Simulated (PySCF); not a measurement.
## Ionisation energy of Rf(75+) by level of theory

Rf(75+) [Ar] 3d10 4s1 (2S) → Rf(76+) [Ar] 3d10 (1S), as a difference of total energies. Calculation: PySCF 2.14, in an uncontracted even-tempered set (17 s from 14 bohr⁻², ratio 2.5; 11 p from 19 bohr⁻², ratio 2.5; 7 d from 33 bohr⁻², ratio 2.5; 4 f from 81 bohr⁻², ratio 2.7; 4 g from 120 bohr⁻², ratio 2.7); the non-relativistic Hamiltonian (point nucleus). Correlated levels: outer shells: [Ne] frozen; virtual orbitals above 40 to 60 times the deepest correlated orbital energy dropped. The calculations carry no spin-orbit coupling.

| method | ionisation energy (eV) |
| --- | --- |
| UHF | 5691.3 |
| LDA | 5699.8 |
| PBE | 5702.1 |
| PBE0 | 5699.6 |
| r2SCAN | 5692.9 |
| M06-2X | 5695.9 |
| M06 | 5693.2 |
| MP2 (outer shells) | 5692.6 |
| SCS-MP2 (outer shells) | 5692.3 |

The gap to the reference is mostly relativistic.

For comparison: 6570 ± 100 eV (theoretical estimate listed by NIST; NIST Atomic Spectra Database, ionization energies).
